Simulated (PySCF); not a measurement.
## Dipole response of Hs⁸²⁺ (hassium, charge +82)

[Ar] 3d8, high-spin 3F determinant. Computed with PySCF 2.14 in an uncontracted even-tempered set (16 s from 31 bohr⁻², ratio 2.5; 13 p from 40 bohr⁻², ratio 2.5; 7 d from 40 bohr⁻², ratio 2.5; 4 f from 150 bohr⁻², ratio 2.7; 3 g from 230 bohr⁻², ratio 2.7), with the spin-free X2C one-electron Hamiltonian (Gaussian nucleus). Coupled (time-dependent) response in atomic units; α is the mean over directions.

```
method  mean α (bohr³)  C₆ (like pair)      S(−4)
   UHF       0.0002863       1.088e-05  3.665e-08
  PBE0       0.0002871       1.090e-05  3.762e-08
```

S(−4) is the Cauchy moment in α(ω) = α(0) + S(−4) ω² + …

Spin-orbit coupling is absent.

α(iu) at UHF:

| u (hartree) | α(iu) (bohr³) |
| --- | --- |
| 0 | 0.0002863 |
| 20.0 | 0.0002733 |
| 40.0 | 0.0002471 |
| 80.0 | 0.0002037 |
| 120 | 0.0001754 |
| 160 | 0.0001533 |
| 200 | 0.0001345 |
| 300 | 9.720e-05 |
| 400 | 7.140e-05 |
| 600 | 4.161e-05 |
| 1000 | 1.851e-05 |

For an ion, C₆ is the dispersion term alone; charge-induced terms of lower order in 1/R come first.

Spin-orbit coupling is strong in this species (close to jj coupling), so the high-spin LS determinant is a model state, not a physical level.
